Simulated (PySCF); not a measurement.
## SrAt⁺ at LC-ωPBE

Level: LC-ωPBE. Sr def2-SVP with ECP28, At def2-SVP with ECP60; scalar-relativistic core potentials (PySCF 2.14).

For SrAt⁺, the state is ¹Σ⁺ (singlet), closed shell. The bond length is 2.937 Å. The harmonic wavenumber is 191 cm⁻¹ and the force constant is 1.34 mdyn/Å. The rotational constant Be is 0.03154 cm⁻¹ and the anharmonicity ωexe is 0.256 cm⁻¹. The vibration–rotation constant αe is 6.55e-05 cm⁻¹ and the HOMO–LUMO gap is 7.74 eV. The bond order (Mayer) is 1.33 and the dipole moment (positive dipole points towards At; it is taken about the centre of mass and depends on that origin) is -15.52 D.

Spin–orbit coupling is left out, which matters for elements this heavy, above all for dissociation energies.
